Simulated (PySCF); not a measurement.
PySCF input file for MnBr2, SMILES [Br][Mn][Br] (connectivity only; charge and spin as stated), neutral, multiplicity 6, r2SCAN/def2-TZVPD. Geometry: PBE0-D3(BJ)/def2-SVP. The spin state was assumed, not searched.

```python
import numpy as np
from pyscf import gto, scf, dft, lo
from pyscf.data import radii
from pyscf.prop.polarizability import uks as pol

mol = gto.M(
    atom='''
    Mn    0.00000000    0.00000000    0.00000000
    Br    0.00000000    0.00000000   -2.32952255
    Br    0.00000000    0.00000000    2.32952255
    ''',
    basis='def2-TZVPD',
    charge=0,
    spin=5,
    max_memory=1600,
    verbose=4,
)
mf = dft.UKS(mol, xc='r2scan').density_fit(auxbasis='def2-universal-jkfit')
mf.grids.level = 4
mf.conv_tol = 1e-10
mf.max_cycle = 100
mf.kernel()
fine, coarse = mf.grids, dft.Grids(mol).set(level=1).build(with_non0tab=True)
for _ in range(3):  # follow internal instabilities
    mf.grids = coarse
    mo, _, stable, _ = mf.stability(return_status=True, nroots=4)
    mf.grids = fine
    if stable:
        break
    mf.kernel(mf.make_rdm1(mo, mf.mo_occ))
mf.analyze()

# [left out here: the lines that compute and print the populations, bond orders and multipoles]
```

Output:

```
[...]
spin_pop of  1 Br 4s        0.00180
spin_pop of  1 Br 5s        0.00065
spin_pop of  1 Br 6s        0.00020
spin_pop of  1 Br 7s        0.00016
spin_pop of  1 Br 2px       0.00000
spin_pop of  1 Br 2py       0.00000
spin_pop of  1 Br 2pz      -0.00000
spin_pop of  1 Br 3px       0.00001
spin_pop of  1 Br 3py       0.00001
spin_pop of  1 Br 3pz      -0.00001
spin_pop of  1 Br 4px       0.04783
spin_pop of  1 Br 4py       0.04783
spin_pop of  1 Br 4pz      -0.03198
spin_pop of  1 Br 5px       0.00055
spin_pop of  1 Br 5py       0.00055
spin_pop of  1 Br 5pz       0.00018
spin_pop of  1 Br 6px       0.00003
spin_pop of  1 Br 6py       0.00003
spin_pop of  1 Br 6pz       0.00013
spin_pop of  1 Br 7px      -0.00001
spin_pop of  1 Br 7py      -0.00001
spin_pop of  1 Br 7pz       0.00035
spin_pop of  1 Br 3dxy     -0.00000
spin_pop of  1 Br 3dyz      0.00000
spin_pop of  1 Br 3dz^2     0.00000
spin_pop of  1 Br 3dxz      0.00000
spin_pop of  1 Br 3dx2-y2   -0.00000
spin_pop of  1 Br 4dxy      0.00005
spin_pop of  1 Br 4dyz     -0.00044
spin_pop of  1 Br 4dz^2     0.00034
spin_pop of  1 Br 4dxz     -0.00044
spin_pop of  1 Br 4dx2-y2    0.00005
spin_pop of  1 Br 5dxy      0.00000
spin_pop of  1 Br 5dyz      0.00016
spin_pop of  1 Br 5dz^2     0.00040
spin_pop of  1 Br 5dxz      0.00016
spin_pop of  1 Br 5dx2-y2    0.00000
spin_pop of  1 Br 6dxy     -0.00000
spin_pop of  1 Br 6dyz      0.00024
spin_pop of  1 Br 6dz^2     0.00012
spin_pop of  1 Br 6dxz      0.00024
spin_pop of  1 Br 6dx2-y2   -0.00000
spin_pop of  1 Br 7dxy      0.00000
spin_pop of  1 Br 7dyz      0.00006
spin_pop of  1 Br 7dz^2     0.00008
spin_pop of  1 Br 7dxz      0.00006
spin_pop of  1 Br 7dx2-y2    0.00000
spin_pop of  1 Br 4f-3      0.00000
spin_pop of  1 Br 4f-2      0.00001
spin_pop of  1 Br 4f-1     -0.00004
spin_pop of  1 Br 4f+0     -0.00000
spin_pop of  1 Br 4f+1     -0.00004
spin_pop of  1 Br 4f+2      0.00001
spin_pop of  1 Br 4f+3      0.00000
spin_pop of  2 Br 1s        0.00000
spin_pop of  2 Br 2s        0.00000
spin_pop of  2 Br 3s        0.00007
spin_pop of  2 Br 4s        0.00180
spin_pop of  2 Br 5s        0.00065
spin_pop of  2 Br 6s        0.00020
spin_pop of  2 Br 7s        0.00016
spin_pop of  2 Br 2px       0.00000
spin_pop of  2 Br 2py       0.00000
spin_pop of  2 Br 2pz      -0.00000
spin_pop of  2 Br 3px       0.00001
spin_pop of  2 Br 3py       0.00001
spin_pop of  2 Br 3pz      -0.00001
spin_pop of  2 Br 4px       0.04783
spin_pop of  2 Br 4py       0.04783
spin_pop of  2 Br 4pz      -0.03198
spin_pop of  2 Br 5px       0.00055
spin_pop of  2 Br 5py       0.00055
spin_pop of  2 Br 5pz       0.00018
spin_pop of  2 Br 6px       0.00003
spin_pop of  2 Br 6py       0.00003
spin_pop of  2 Br 6pz       0.00013
spin_pop of  2 Br 7px      -0.00001
spin_pop of  2 Br 7py      -0.00001
spin_pop of  2 Br 7pz       0.00035
spin_pop of  2 Br 3dxy     -0.00000
spin_pop of  2 Br 3dyz      0.00000
spin_pop of  2 Br 3dz^2     0.00000
spin_pop of  2 Br 3dxz      0.00000
spin_pop of  2 Br 3dx2-y2   -0.00000
spin_pop of  2 Br 4dxy      0.00005
spin_pop of  2 Br 4dyz     -0.00044
spin_pop of  2 Br 4dz^2     0.00034
spin_pop of  2 Br 4dxz     -0.00044
spin_pop of  2 Br 4dx2-y2    0.00005
spin_pop of  2 Br 5dxy      0.00000
spin_pop of  2 Br 5dyz      0.00016
spin_pop of  2 Br 5dz^2     0.00040
spin_pop of  2 Br 5dxz      0.00016
spin_pop of  2 Br 5dx2-y2    0.00000
spin_pop of  2 Br 6dxy     -0.00000
spin_pop of  2 Br 6dyz      0.00024
spin_pop of  2 Br 6dz^2     0.00012
spin_pop of  2 Br 6dxz      0.00024
spin_pop of  2 Br 6dx2-y2   -0.00000
spin_pop of  2 Br 7dxy      0.00000
spin_pop of  2 Br 7dyz      0.00006
spin_pop of  2 Br 7dz^2     0.00008
spin_pop of  2 Br 7dxz      0.00006
spin_pop of  2 Br 7dx2-y2    0.00000
spin_pop of  2 Br 4f-3      0.00000
spin_pop of  2 Br 4f-2      0.00001
spin_pop of  2 Br 4f-1     -0.00004
spin_pop of  2 Br 4f+0     -0.00000
spin_pop of  2 Br 4f+1     -0.00004
spin_pop of  2 Br 4f+2      0.00001
spin_pop of  2 Br 4f+3      0.00000
 ** Mulliken Spin Density (per atom)  **
spin density of  0 Mn =      4.86125
spin density of  1 Br =      0.06938
spin density of  2 Br =      0.06938
 ** Mulliken pop alpha/beta on meta-lowdin orthogonal AOs **
 ** Mulliken pop       alpha | beta **
pop of  0 Mn 1s        1.00000 | 1.00000
pop of  0 Mn 2s        0.99990 | 0.99993
pop of  0 Mn 3s        0.99990 | 0.99974
pop of  0 Mn 4s        0.36573 | 0.13094
pop of  0 Mn 5s        0.00869 | 0.00270
pop of  0 Mn 6s        0.00016 | 0.00021
pop of  0 Mn 2px       0.99998 | 0.99999
pop of  0 Mn 2py       0.99998 | 0.99999
pop of  0 Mn 2pz       0.99998 | 0.99999
pop of  0 Mn 3px       0.99999 | 0.99997
pop of  0 Mn 3py       0.99999 | 0.99997
pop of  0 Mn 3pz       0.99996 | 0.99989
pop of  0 Mn 4px       0.01187 | 0.00641
pop of  0 Mn 4py       0.01187 | 0.00641
pop of  0 Mn 4pz       0.00684 | 0.00463
pop of  0 Mn 5px       0.00012 | 0.00002
pop of  0 Mn 5py       0.00012 | 0.00002
pop of  0 Mn 5pz       0.00222 | 0.00100
pop of  0 Mn 6px       0.00059 | 0.00026
pop of  0 Mn 6py       0.00059 | 0.00026
pop of  0 Mn 6pz       0.00029 | 0.00021
pop of  0 Mn 3dxy      0.99977 | 0.00000
pop of  0 Mn 3dyz      0.99797 | 0.09911
pop of  0 Mn 3dz^2     0.93398 | 0.12303
pop of  0 Mn 3dxz      0.99797 | 0.09911
pop of  0 Mn 3dx2-y2    0.99977 | 0.00000
pop of  0 Mn 4dxy      0.00001 | 0.00000
pop of  0 Mn 4dyz      0.00130 | 0.00282
pop of  0 Mn 4dz^2     0.00035 | 0.00124
pop of  0 Mn 4dxz      0.00130 | 0.00282
pop of  0 Mn 4dx2-y2    0.00001 | 0.00000
pop of  0 Mn 5dxy      0.00004 | 0.00000
pop of  0 Mn 5dyz      0.00006 | 0.00018
pop of  0 Mn 5dz^2     0.00015 | 0.00003
pop of  0 Mn 5dxz      0.00006 | 0.00018
pop of  0 Mn 5dx2-y2    0.00004 | 0.00000
pop of  0 Mn 6dxy      0.00009 | 0.00000
pop of  0 Mn 6dyz      0.00042 | 0.00030
pop of  0 Mn 6dz^2     0.00065 | 0.00024
pop of  0 Mn 6dxz      0.00042 | 0.00030
pop of  0 Mn 6dx2-y2    0.00009 | 0.00000
pop of  0 Mn 4f-3      0.00000 | 0.00000
pop of  0 Mn 4f-2      0.00000 | 0.00000
pop of  0 Mn 4f-1      0.00002 | 0.00002
pop of  0 Mn 4f+0      0.00002 | 0.00003
pop of  0 Mn 4f+1      0.00002 | 0.00002
pop of  0 Mn 4f+2      0.00000 | 0.00000
pop of  0 Mn 4f+3      0.00000 | 0.00000
pop of  1 Br 1s        0.99998 | 0.99998
pop of  1 Br 2s        0.99965 | 0.99965
pop of  1 Br 3s        0.99966 | 0.99959
pop of  1 Br 4s        0.97796 | 0.97615
pop of  1 Br 5s        0.00180 | 0.00116
pop of  1 Br 6s        0.00093 | 0.00073
pop of  1 Br 7s        0.00043 | 0.00027
pop of  1 Br 2px       0.99999 | 0.99999
pop of  1 Br 2py       0.99999 | 0.99999
pop of  1 Br 2pz       0.99999 | 0.99999
pop of  1 Br 3px       0.99990 | 0.99990
pop of  1 Br 3py       0.99990 | 0.99990
pop of  1 Br 3pz       0.99988 | 0.99989
pop of  1 Br 4px       0.98825 | 0.94043
pop of  1 Br 4py       0.98825 | 0.94043
pop of  1 Br 4pz       0.85262 | 0.88460
pop of  1 Br 5px       0.00145 | 0.00089
pop of  1 Br 5py       0.00145 | 0.00089
pop of  1 Br 5pz       0.00048 | 0.00030
pop of  1 Br 6px       0.00011 | 0.00008
pop of  1 Br 6py       0.00011 | 0.00008
pop of  1 Br 6pz       0.00076 | 0.00063
pop of  1 Br 7px       0.00005 | 0.00006
pop of  1 Br 7py       0.00005 | 0.00006
pop of  1 Br 7pz       0.00053 | 0.00019
pop of  1 Br 3dxy      0.99994 | 0.99995
pop of  1 Br 3dyz      0.99993 | 0.99993
pop of  1 Br 3dz^2     0.99993 | 0.99993
pop of  1 Br 3dxz      0.99993 | 0.99993
pop of  1 Br 3dx2-y2    0.99994 | 0.99995
pop of  1 Br 4dxy      0.00009 | 0.00005
pop of  1 Br 4dyz      0.00244 | 0.00288
pop of  1 Br 4dz^2     0.00449 | 0.00415
pop of  1 Br 4dxz      0.00244 | 0.00288
pop of  1 Br 4dx2-y2    0.00009 | 0.00005
pop of  1 Br 5dxy      0.00000 | 0.00000
pop of  1 Br 5dyz      0.00098 | 0.00082
pop of  1 Br 5dz^2     0.00067 | 0.00027
pop of  1 Br 5dxz      0.00098 | 0.00082
pop of  1 Br 5dx2-y2    0.00000 | 0.00000
pop of  1 Br 6dxy      0.00000 | 0.00000
pop of  1 Br 6dyz      0.00047 | 0.00023
pop of  1 Br 6dz^2     0.00026 | 0.00014
pop of  1 Br 6dxz      0.00047 | 0.00023
pop of  1 Br 6dx2-y2    0.00000 | 0.00000
pop of  1 Br 7dxy      0.00000 | 0.00000
pop of  1 Br 7dyz      0.00011 | 0.00006
pop of  1 Br 7dz^2     0.00021 | 0.00013
pop of  1 Br 7dxz      0.00011 | 0.00006
pop of  1 Br 7dx2-y2    0.00000 | 0.00000
pop of  1 Br 4f-3      0.00000 | 0.00000
pop of  1 Br 4f-2      0.00001 | 0.00000
pop of  1 Br 4f-1      0.00015 | 0.00019
pop of  1 Br 4f+0      0.00035 | 0.00035
pop of  1 Br 4f+1      0.00015 | 0.00019
pop of  1 Br 4f+2      0.00001 | 0.00000
pop of  1 Br 4f+3      0.00000 | 0.00000
pop of  2 Br 1s        0.99998 | 0.99998
pop of  2 Br 2s        0.99965 | 0.99965
pop of  2 Br 3s        0.99966 | 0.99959
pop of  2 Br 4s        0.97796 | 0.97615
pop of  2 Br 5s        0.00181 | 0.00116
pop of  2 Br 6s        0.00093 | 0.00073
pop of  2 Br 7s        0.00043 | 0.00027
pop of  2 Br 2px       0.99999 | 0.99999
pop of  2 Br 2py       0.99999 | 0.99999
pop of  2 Br 2pz       0.99999 | 0.99999
pop of  2 Br 3px       0.99990 | 0.99990
pop of  2 Br 3py       0.99990 | 0.99990
pop of  2 Br 3pz       0.99988 | 0.99989
pop of  2 Br 4px       0.98825 | 0.94043
pop of  2 Br 4py       0.98825 | 0.94043
pop of  2 Br 4pz       0.85262 | 0.88460
pop of  2 Br 5px       0.00145 | 0.00089
pop of  2 Br 5py       0.00145 | 0.00089
pop of  2 Br 5pz       0.00048 | 0.00030
pop of  2 Br 6px       0.00011 | 0.00008
pop of  2 Br 6py       0.00011 | 0.00008
pop of  2 Br 6pz       0.00076 | 0.00063
pop of  2 Br 7px       0.00005 | 0.00006
pop of  2 Br 7py       0.00005 | 0.00006
pop of  2 Br 7pz       0.00053 | 0.00019
pop of  2 Br 3dxy      0.99994 | 0.99995
pop of  2 Br 3dyz      0.99993 | 0.99993
pop of  2 Br 3dz^2     0.99993 | 0.99993
pop of  2 Br 3dxz      0.99993 | 0.99993
pop of  2 Br 3dx2-y2    0.99994 | 0.99995
pop of  2 Br 4dxy      0.00009 | 0.00005
pop of  2 Br 4dyz      0.00243 | 0.00288
pop of  2 Br 4dz^2     0.00449 | 0.00415
pop of  2 Br 4dxz      0.00243 | 0.00288
pop of  2 Br 4dx2-y2    0.00009 | 0.00005
pop of  2 Br 5dxy      0.00000 | 0.00000
pop of  2 Br 5dyz      0.00098 | 0.00082
pop of  2 Br 5dz^2     0.00067 | 0.00027
pop of  2 Br 5dxz      0.00098 | 0.00082
pop of  2 Br 5dx2-y2    0.00000 | 0.00000
pop of  2 Br 6dxy      0.00000 | 0.00000
pop of  2 Br 6dyz      0.00047 | 0.00023
pop of  2 Br 6dz^2     0.00026 | 0.00014
pop of  2 Br 6dxz      0.00047 | 0.00023
pop of  2 Br 6dx2-y2    0.00000 | 0.00000
pop of  2 Br 7dxy      0.00000 | 0.00000
pop of  2 Br 7dyz      0.00011 | 0.00006
pop of  2 Br 7dz^2     0.00021 | 0.00013
pop of  2 Br 7dxz      0.00011 | 0.00006
pop of  2 Br 7dx2-y2    0.00000 | 0.00000
pop of  2 Br 4f-3      0.00000 | 0.00000
pop of  2 Br 4f-2      0.00001 | 0.00000
pop of  2 Br 4f-1      0.00015 | 0.00019
pop of  2 Br 4f+0      0.00035 | 0.00035
pop of  2 Br 4f+1      0.00015 | 0.00019
pop of  2 Br 4f+2      0.00001 | 0.00000
pop of  2 Br 4f+3      0.00000 | 0.00000
In total            50.00000 | 45.00000
 [note: PySCF takes these on meta-Lowdin orbitals]
 ** Mulliken atomic charges   ( Nelec_alpha | Nelec_beta ) **
charge of  0Mn =      1.17477  (    14.34324      9.48199 )
charge of  1Br =     -0.58738  (    17.82838     17.75900 )
charge of  2Br =     -0.58739  (    17.82838     17.75901 )
Dipole moment(X, Y, Z, Debye): -0.00000,  0.00000, -0.00006
Mulliken charges [ 0.4395 -0.2197 -0.2197] spin [ 5.054 -0.027 -0.027]
lowdin charges [ 0.1569 -0.0785 -0.0785] spin [4.7456 0.1272 0.1272]
meta_lowdin charges [ 1.1748 -0.5874 -0.5874] spin [4.8612 0.0694 0.0694]
bond order Mn1-Br2: Mayer 1.084, Wiberg (Lowdin) 1.799
bond order Mn1-Br3: Mayer 1.084, Wiberg (Lowdin) 1.799
bond order Br2-Br3: Mayer 0.032, Wiberg (Lowdin) 0.198
dipole / D [-0.      0.     -0.0001] traceless quadrupole (Buckingham) / D A [[  5.9152   0.      -0.    ]
 [  0.       5.9152  -0.    ]
 [ -0.      -0.     -11.8304]]
ESP charges [ 0.5312 -0.2656 -0.2656]
Isotropic polarizability 76.1348219411
Polarizability anisotropy 53.6267796286
```

The run converged.

Cost: roughly 12 core-minutes.
